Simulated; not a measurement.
Reactions of CH₇GaSi (`[CH3][GaH][SiH3]`).

Isolated molecules relaxed with PBE0-D4/def2-TZVP; ΔE leaves out vibrations. CBS: MP2 limit from def2 TZ/QZ plus the TZ coupled-cluster correction, frozen cores. This one scheme is used for every species. DFT in def2-TZVPP. B3LYP here is the variant with VWN-RPA as its local correlation; programs differ in this. For Ga, Se outer-core shells are correlated without core-valence functions, which leaves a few kJ/mol of doubt a bond. Scalar relativity is left out up to krypton. One conformer a species, not always the lowest.

| reaction | CCSD(T)/CBS(def2) (kJ/mol) |
| --- | --- |
| `[CH3][GaH][SiH3]` + `[AlH2][SeH]` → `[AlH2][Se][SiH3]` + `[CH3][GaH2]` | -46 |
| `[CH3][GaH][SiH3]` + `BCB` → `BC(B)[SiH3]` + `[CH3][GaH2]` | -12 |
| `[CH3][GaH][SiH3]` + `O[SiH2]B(O)F` → `CO[SiH2]B(O)F` + `[SiH3][GaH2]` | 84 |
| `[CH3][GaH][SiH3]` + `NCF` → `[CH3][GaH][NH]CF` + SiH₄ | ? |
| `[CH3][GaH][SiH3]` + `NC(O)(F)F` → `OC(F)(F)N[SiH3]` + `[CH3][GaH2]` | ? |
| `[CH3][GaH][SiH3]` + `NC[SeH]` → `NC[Se][SiH3]` + `[CH3][GaH2]` | -51 |
| `[CH3][GaH][SiH3]` + H₂S → `[SiH3][GaH][SH]` + CH₄ | -125 |

(1) Fill in the missing values. (Estimate.)

Largest T1 diagnostic: 0.014, for `[SiH3][GaH][SH]`.

Results:

(1) The calculation gave: `[CH3][GaH][SiH3]` + `NCF` → `[CH3][GaH][NH]CF` + SiH₄: -42.7 kJ/mol; `[CH3][GaH][SiH3]` + `NC(O)(F)F` → `OC(F)(F)N[SiH3]` + `[CH3][GaH2]`: -27.4 kJ/mol.

Wall times of runs on species here (3 to 12 atoms): PBE0-D4/def2-TZVPP single point (19 runs), 0.25 to 4.9 s each; CCSD(T)/def2-TZVPP single point (19 runs), 0.3 s to 6.5 min each. They ran on 2 to 4 threads of various AMD EPYC, Arm Neoverse and Intel Xeon processors (where recorded). Some hosts were shared, so the times are rough. The program was a development build.
